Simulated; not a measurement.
A geometry optimisation was started from the structure below. [C2H7OSi]+ (intended: bonds 6 C–H, 2 C–Si, 1 H–O, 1 O–Si), reference geometry (rough xTB geometry).

```xyz
11

C      1.7248    -0.4775     0.0871
Si     0.0331     0.2974    -0.0859
C     -1.6668    -0.4635     0.1139
O      0.1704     1.8340    -0.4127
H      2.1562    -0.2548     1.0644
H      1.6890    -1.5634    -0.0174
H      2.4150    -0.0846    -0.6619
H     -2.3025    -0.2786    -0.7527
H     -2.1840    -0.0432     0.9795
H     -1.6185    -1.5409     0.2575
H     -0.4167     2.5750    -0.5716
```
Charge +1, spin multiplicity 1.

Where does a relaxation with PBE/def2-TZVP, restricted take it?

After 27 energy evaluations the energy has fallen by 2.66 kcal/mol and the intended bonds are there. The end point (point group C1, close to Cs): not proven a minimum (small imaginary modes left: 24i cm⁻¹).

Final geometry:
Distances (Å): C1–Si2 1.824, C1–H5 1.103, C1–H6 1.103, C1–H7 1.098, Si2–C3 1.832, Si2–O4 1.604, C3–H8 1.103, C3–H9 1.102, C3–H10 1.099, O4–H11 0.975; angles (°): Si2–C1–H5 109.6, Si2–C1–H6 109.6, Si2–C1–H7 111.2, H5–C1–H6 106.8, H5–C1–H7 109.8, H6–C1–H7 109.8, C1–Si2–C3 126.1, C1–Si2–O4 113.4, C3–Si2–O4 120.5, Si2–C3–H8 110.0, Si2–C3–H9 110.3, Si2–C3–H10 110.9, H8–C3–H9 107.4, H8–C3–H10 109.0, H9–C3–H10 109.2, Si2–O4–H11 125.0.

Bonds are judged by distance (1.2 times the sum of covalent radii, 1.32 for bridging hydrogen, 1.5 where pieces are held stiffly; atoms across a flat four-ring of two O, N, S or halogen bridges, and doubly bridged s-block atoms, are not joined).
